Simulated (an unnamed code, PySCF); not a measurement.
H₄BrFN₂Sn (SMILES [NH2][Sn]([NH2])([F])[Br]), singlet, geometry from GFN2-xTB (such geometries of metal compounds can be far from the true shape) (all electrons, no relativity). Base run: CASSCF(4,3)/STO-3G in PySCF.

Here is a job for PySCF.
```python
from pyscf import gto, scf, mcscf
import numpy

mol = gto.M(
    atom='''
N    -1.75291638   -1.54968600   -0.26041224
Sn   -0.07511472   -0.52705668    0.27397782
N     1.63269689   -1.59963122    0.09494097
F    -0.29214741   -0.08570795    2.21210319
Br    0.23135293    1.59417294   -0.94762616
H    -2.33629745   -1.00853673   -0.89138290
H    -2.31886863   -1.74350739    0.56001394
H     1.45873491   -2.58219573    0.27772541
H     2.32567823   -1.29238714    0.77103835
''',
    basis='sto-3g',
    verbose=4,
)

mf = scf.RHF(mol)
mf.kernel()
mc = mcscf.CASSCF(mf, 3, 4)
mc.fix_spin_(ss=0.0)
mc.kernel()
occ = numpy.linalg.eigvalsh(mc.fcisolver.make_rdm1(mc.ci, mc.ncas, mc.nelecas))[::-1]
ss = mc.fcisolver.spin_square(mc.ci, mc.ncas, mc.nelecas)[0]
print('natural occupations', occ.round(4), ' <S^2>', round(ss, 4))
```

Programs used: unnamed code, PySCF; a row that names a program was run with it.

The base run was repeated with changes; each row names its change, and settings that it needs were set with it.

```json
[
 {"change": "base", "ΔE vs base (mEh)": "0.000", "natural occupations": "2.00 1.95 0.05", "<S^2> of the state": "0.00"},
 {"change": "solver = newton", "ΔE vs base (mEh)": "0.000", "natural occupations": "2.00 1.95 0.05", "<S^2> of the state": "0.00"},
 {"change": "correction = SC-NEVPT2", "ΔE vs base (mEh)": "[?]", "natural occupations": "2.00 1.95 0.05", "<S^2> of the state": "0.00"},
 {"change": "orbitals = fixed (CASCI); correction = SC-NEVPT2", "ΔE vs base (mEh)": "[?]", "natural occupations": "[?]", "<S^2> of the state": "0.00"},
 {"change": "code = unnamed", "ΔE vs base (mEh)": "0.018", "natural occupations": "-", "<S^2> of the state": "-"},
 {"change": "state_average = 2 states", "ΔE vs base (mEh)": "19.989", "natural occupations": "-", "<S^2> of the state": "-"},
 {"change": "fix_spin_ = off", "ΔE vs base (mEh)": "0.000", "natural occupations": "2.00 1.95 0.05", "<S^2> of the state": "0.00"},
 {"change": "conv_tol = 1e-5", "ΔE vs base (mEh)": "0.006", "natural occupations": "2.00 1.95 0.05", "<S^2> of the state": "0.00"},
 {"change": "active space = 6 electrons, 5 orbitals", "ΔE vs base (mEh)": "[?]", "natural occupations": "[?]", "<S^2> of the state": "0.00"},
 {"change": "active space = 6 electrons, 8 orbitals", "ΔE vs base (mEh)": "-36.404", "natural occupations": "1.98 1.97 1.95 0.05 0.02 0.02 0.00 0.00", "<S^2> of the state": "0.00"},
 {"change": "active space = 6 electrons, 4 orbitals", "ΔE vs base (mEh)": "-0.241", "natural occupations": "2.00 2.00 1.95 0.05", "<S^2> of the state": "0.00"}
]
```

**Question.** Fill in the missing entries.

**Answer.** 
- correction = SC-NEVPT2, ΔE vs base (mEh): -121.1
- orbitals = fixed (CASCI); correction = SC-NEVPT2, ΔE vs base (mEh): -118.0
- orbitals = fixed (CASCI); correction = SC-NEVPT2, natural occupations: 2.00 2.00 0.00
- active space = 6 electrons, 5 orbitals, ΔE vs base (mEh): -9.632
- active space = 6 electrons, 5 orbitals, natural occupations: 2.00 1.99 1.95 0.06 0.02

Active orbitals are taken around the Fermi level unless the row says otherwise; CASSCF can end in different local minima, and two programs can end on different orbitals. State-averaged rows give the lowest state.
